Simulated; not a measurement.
Values are calculated unless marked as measured or tabulated.
Species: Cn. Configuration: [Rn] 5f14 6d10 7s2 (a chosen configuration; the ground configuration is not known). Code: a radial shooting solver on a logarithmic mesh with Libxc functionals. Model: Dirac Kohn-Sham, PBE, spin-unpolarised, spherical densities, point nucleus.

Radial electron density D(r) = 4 pi r^2 rho(r):

r (bohr),D(r) (e/bohr)
0.002112,144.3
0.002478,159.6
0.002885,173.4
0.003359,185.6
0.003941,196.0
0.004588,202.5
0.005385,205.2
0.006268,203.4
0.007298,197.7
0.008564,188.8
0.00997,179.4
0.0117,171.7
0.01362,169.3
0.01586,173.9
0.01861,186.3
0.02166,202.7
0.02542,218.9
0.02959,226.9
0.03473,222.9
0.04043,209.2
0.04707,194.0
0.05523,188.3
0.0643,198.7
0.07546,219.4
0.08784,231.1
0.1023,220.8
0.12,190.3
0.1397,164.9
0.1639,162.1
0.1909,175.9
0.224,178.4
0.2607,152.6
0.3035,111.9
0.3562,81.05
0.4147,73.51
0.4866,75.04
0.5665,70.32
0.6595,57.54
0.774,42.44
0.901,31.38
1.057,23.44
1.231,17.93
1.433,13.49
1.682,9.648
1.958,6.700
2.297,4.263
2.675,2.544
3.139,1.316
3.654,0.6184
4.254,0.2525
4.992,0.08248
5.811,0.02331
6.819,0.004805
7.939,0.0008205

D(r) has 5 maxima, at r = 0.00547, 0.0306, 0.0893, 0.210, 0.487 bohr, and minima at 0.0134, 0.0539, 0.154, 0.415 bohr, inside which lie 2.26, 10.53, 30.34, 63.65 electrons.

Time and hardware: the calculation behind this took 0.22 s of wall time on one thread (processor not recorded).
